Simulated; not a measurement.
Problem. Spin polarisation of the 5f12 shell in Fm+. Start: [Rn] 5f(up 6, down 6) 7s(up 0.5, down 0.5); electrons of 5f are moved from spin down to spin up, other shells keep equal spins. Method: non-relativistic Kohn-Sham, PBEsol, spin-polarised, spherical densities, point nucleus; computed with a radial shooting solver on a logarithmic mesh with Libxc functionals. Estimate the energy gained and the exchange splitting at a moment of 2 Bohr magnetons.

Solution. At moment 2 the spin-polarisation energy is -0.601 eV and the 5f exchange splitting 1.202 eV, that is 0.601 eV per Bohr magneton; E = -I m^2/4 would give I = 0.601 eV.

Two timed runs behind this took 0.31 s of wall time each, on one thread (processor not recorded).
